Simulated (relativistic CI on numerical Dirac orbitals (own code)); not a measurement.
A reference radial Dirac CI calculation of At I gave the lowest total energy -22862.05546 Ha in 27 SCF steps, from this input:

```
atom At  Z=85  charge=0  electrons=85
nucleus A=210  rms_radius_fm=5.5391
hamiltonian dirac-coulomb  breit=on  qed=on  c_scale=1
orbitals kli  potential=per-configuration
slater_scale 1
correlation none
mixing on
grid step=0.0125 r_max=259.4
scf mixing=0.4 start=green max_iterations=150 tolerance=2e-08 node_fill=0.05
configurations
  [Xe] 4f14 5d10 6s2 6p5
  [Xe] 4f14 5d10 6s2 6p4 6d
end
```

One setting was then changed (and the iteration limit cut to 99), and the output read:

```
SCF 1: [Xe] 4f14 5d10 6s2 6p5
 iter      energy (Ha)   residual   last orbital (Ha)
    1    -22889.104207   2.23e+00     -0.45835
    2    -22911.946324   7.17e-01     -0.26506
    3    -22914.540726   3.47e-01     -0.30078
    4    -22915.572428   5.29e-02     -0.33901
    5    -22915.669827   7.92e-03     -0.33014
    6    -22915.665806   5.73e-03     -0.33326
    7    -22915.643496   2.14e-03     -0.33215
    8    -22915.664176   3.24e-04     -0.33234
    9    -22915.642887   2.97e-03     -0.33237
   10    -22915.663666   7.54e-04     -0.33250
   11    -22915.663674   8.90e-04     -0.33255
   12    -22915.663671   1.01e-03     -0.33259
   13    -22915.643015   2.72e-03     -0.33235
   14    -22915.663670   1.25e-03     -0.33267
   15    -22915.663670   1.34e-03     -0.33270
   16    -22915.642972   3.46e-03     -0.33262
   17    -22915.663667   1.43e-03     -0.33273
   18    -22915.642920   4.17e-03     -0.33288
   19    -22915.642917   4.21e-03     -0.33290
   20    -22915.642978   3.35e-03     -0.33258
   21    -22915.663680   4.86e-04     -0.33241
   22    -22915.663679   5.74e-04     -0.33244
   23    -22915.663681   3.15e-04     -0.33235
   24    -22915.643027   2.60e-03     -0.33230
   25    -22915.663683   9.60e-05     -0.33228
   26    -22915.643032   2.51e-03     -0.33227
   27    -22915.643049   2.26e-03     -0.33217
   28    -22915.663686   8.29e-04     -0.33196
      ... 59 steps not shown
   88    -22915.663684   2.83e-05     -0.33223
   89    -22915.643037   2.44e-03     -0.33224
   90    -22915.643058   2.11e-03     -0.33212
   91    -22915.663686   2.73e-04     -0.33215
   92    -22915.643046   2.29e-03     -0.33219
   93    -22915.643057   2.12e-03     -0.33212
   94    -22915.663688   6.67e-04     -0.33202
   95    -22915.663685   1.71e-04     -0.33219
   96    -22915.643044   2.34e-03     -0.33220
   97    -22915.663686   7.79e-04     -0.33198
   98    -22915.663686   2.92e-04     -0.33215
   99    -22915.663685   2.04e-04     -0.33217
error: SCF of 1s2 2s2 2p6 3s2 3p6 3d10 4s2 4p6 4d10 4f14 5s2 5p6 5d10 6s2 6p5 did not converge
end: not converged
```

(1) Which setting was changed?
A. charge
B. grid step
C. configuration list
D. start potential

Answers

(1) B. The grid step 0.3. This setting is bad on purpose; its numbers may not be properties of the ion.
